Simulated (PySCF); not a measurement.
C₂H₈OSSi. Atoms are numbered in the order given.

```xyz
13

Si     0.2717    -0.9212     0.5670
O      1.7764    -0.1901     0.4231
C      1.9391     1.2133     0.3619
S     -1.1489    -0.3726    -0.9560
C     -1.8825     1.1447    -0.2166
H     -0.3508    -0.5565     1.8933
H      0.5366    -2.3845     0.4230
H      3.0235     1.4437     0.3283
H      1.4670     1.6424    -0.5519
H      1.5062     1.7307     1.2512
H     -1.2067     2.0153    -0.3188
H     -2.8151     1.3501    -0.7751
H     -2.1328     0.9895     0.8508
```
Charge 0, spin multiplicity 1.

Geometry: PBE-D3(BJ)/def2-SVP. The values are those of a single conformer.

Computed with B3LYP/def2-TZVP (PySCF).

Atomic charges (e):

```tsv
atom	Mulliken	meta-Löwdin	IAO
Si1	0.45	0.81	0.93
O2	-0.37	-0.61	-0.64
C3	-0.17	-0.10	-0.18
S4	-0.21	-0.19	-0.19
C5	-0.33	-0.37	-0.48
H6	-0.07	-0.13	-0.16
H7	-0.04	-0.10	-0.13
H8	0.12	0.12	0.15
H9	0.11	0.10	0.12
H10	0.10	0.09	0.12
H11	0.13	0.12	0.15
H12	0.14	0.13	0.16
H13	0.14	0.12	0.15
```

Task: Give the Mayer and Wiberg (Löwdin basis) orders of the bonds. (An estimate is asked for; the answer gives what the named calculation found.)

Result: 
```
bond    Mayer  Wiberg
------  -----  ------
Si1–O2   1.14    1.54
O2–C3    0.95    1.53
Si1–S4   1.16    1.54
S4–C5    1.03    1.44
Si1–H6   0.91    0.93
Si1–H7   0.95    0.94
C3–H8    0.97    0.94
C3–H9    0.96    0.94
C3–H10   0.97    0.94
C5–H11   0.96    0.95
C5–H12   0.96    0.94
C5–H13   0.96    0.94
```
